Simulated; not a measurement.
The numbers below are computed, except where a source is named.
Ionisation of neutral hassium, [Rn] 5f14 6d6 7s2, to Hs+, [Rn] 5f14 6d5 7s2, under several functionals. Dirac Kohn-Sham, spin-unpolarised, spherical densities, point nucleus; open shells fill j = l - 1/2 first; a radial shooting solver on a logarithmic mesh with Libxc functionals.

| functional | E(Hs) (hartree) | Exc (hartree) | IE (eV) | -e(HOMO) (eV) | <r> HOMO (bohr) | IE error (eV) |
|---|---|---|---|---|---|---|
| exchange-only B88 | -42960.7237 | -650.4192 | 7.406 | 3.249 | 2.250 | -0.194 |
| LDA (Slater exchange, VWN5 correlation) | -42944.0119 | -633.5707 | 8.603 | 4.341 | 2.207 | +1.003 |
| SOGGA | -42954.2185 | -643.8656 | 8.306 | 4.062 | 2.208 | +0.706 |
| PBEsol | -42955.1197 | -644.7714 | 8.404 | 4.155 | 2.208 | +0.804 |

NIST Atomic Spectra Database: 7.6 eV (semi-empirical). Closest: exchange-only B88. The Delta-SCF values span 1.20 eV, the total energies 16.71 hartree. The highest occupied level is 6d5/2. Spin polarisation and multiplet splitting are left out, so open shells lie too high by an amount that depends on their filling.

Beside tabulated values, note that spin-unpolarised runs miss the spin-polarisation part of the exchange energy of open shells.

Run times: 8 timed runs behind this took 0.33 to 0.43 s of wall time each (median 0.36 s), on one thread (processor not recorded).
